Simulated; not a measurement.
Geometry (Å), basis def2-TZVPPD:
```xyz
2

C      0.00000     0.00000    -0.62581
N      0.00000     0.00000     0.53641
```

Output of a run of the program:

```
Functional definition: HF
integrals: 0.07 GiB planned
468 factors; integrals over basis functions are off by at most 1.1e-3 eV
mean field: 0.11 GiB planned
mean field evaluation 1: about -2507.8470 eV, gradient 1.7e1 eV
mean field evaluation 2: about -2507.8497 eV, gradient 1.7e1 eV
mean field evaluation 4: about -2509.2499 eV, gradient 2.7e0 eV
mean field evaluation 8: about -2509.6483 eV, gradient 1.3e0 eV
mean field evaluation 16: about -2509.9485 eV, gradient 4.6e-1 eV
mean field evaluation 32: about -2509.5883 eV, gradient 2.4e0 eV
mean field evaluation 64: about -2509.5417 eV, gradient 1.4e-1 eV
mean field evaluation 96: about -2509.4343 eV, gradient 4.0e-2 eV
mean field evaluation 128: about -2509.4344 eV, gradient 1.1e-3 eV
mean field evaluation 160: about -2509.4281 eV, gradient 2.9e-1 eV
mean field evaluation 192: about -2509.4344 eV, gradient 2.0e-6 eV
mean field -2509.95463175 eV, -92.2391314083 hartree, gradient 1.6e-6 eV, S^2 1.122533; 7 other end points of the search recorded, 0 dependent functions left out
determinant -2509.95463175 eV, -92.2391314083 hartree, with singles and doubles -2518.40333713 eV, -92.5496156045 hartree
determinant -2509.54394171 eV, -92.2240388280 hartree, with singles and doubles -2517.87915158 eV, -92.5303521408 hartree
determinant -2509.49942519 eV, -92.2224028758 hartree, with singles and doubles -2518.34841429 eV, -92.5475972272 hartree
determinant -2509.43439547 eV, -92.2200130779 hartree, with singles and doubles -2517.35096162 eV, -92.5109415178 hartree
determinant -2509.95463175 eV, -92.2391314083 hartree, with singles and doubles -2518.44120283 eV, -92.5510071431 hartree
determinant -2509.54394171 eV, -92.2240388280 hartree, with singles and doubles -2518.38362345 eV, -92.5488911399 hartree
determinant -2509.49942519 eV, -92.2224028758 hartree, with singles and doubles -2518.42950659 eV, -92.5505773145 hartree
2 core orbitals not correlated
reference -2509.95463175 eV, -92.2391314083 hartree; 5, 4 occupied and 67, 68 virtual orbitals, 468 factors
second order -7.51192805 eV of doubles, -0.00000000 eV of singles
coupled cluster: 0.23 GiB planned
cycle   1  -8.48657149 eV  change   -4.1e-7 eV  update   2.7e-6
coupled cluster: 0.23 GiB planned
perturbative correction -0.49619882 eV, -0.0182349705 hartree
Total energy: -2518.93740206 eV, -92.5692421286 hartree
```

**Question.** Write an input that produces this run.

**Answer.** Several could match; the one computed here: 
Input:
```yaml
crystal:
  periodic: [false, false, false]
  atoms:
    - {symbol: C, position_ang: [-0.00000000, -0.00000000, -0.62581252]}
    - {symbol: N, position_ang: [0.00000000, 0.00000000, 0.53641073]}
basis:
  gaussian:
    orbitals: def2-TZVPPD.json
magnetization: {spin_polarized: true, initial_magnetization: 1}
correlation: {method: ccsd_t, electrons: outside_noble_gas}
```
A basis named .json is the Basis Set Exchange file of that set.

The determinant is spin-contaminated: <S^2> is 1.12 against 0.75 for a pure state.
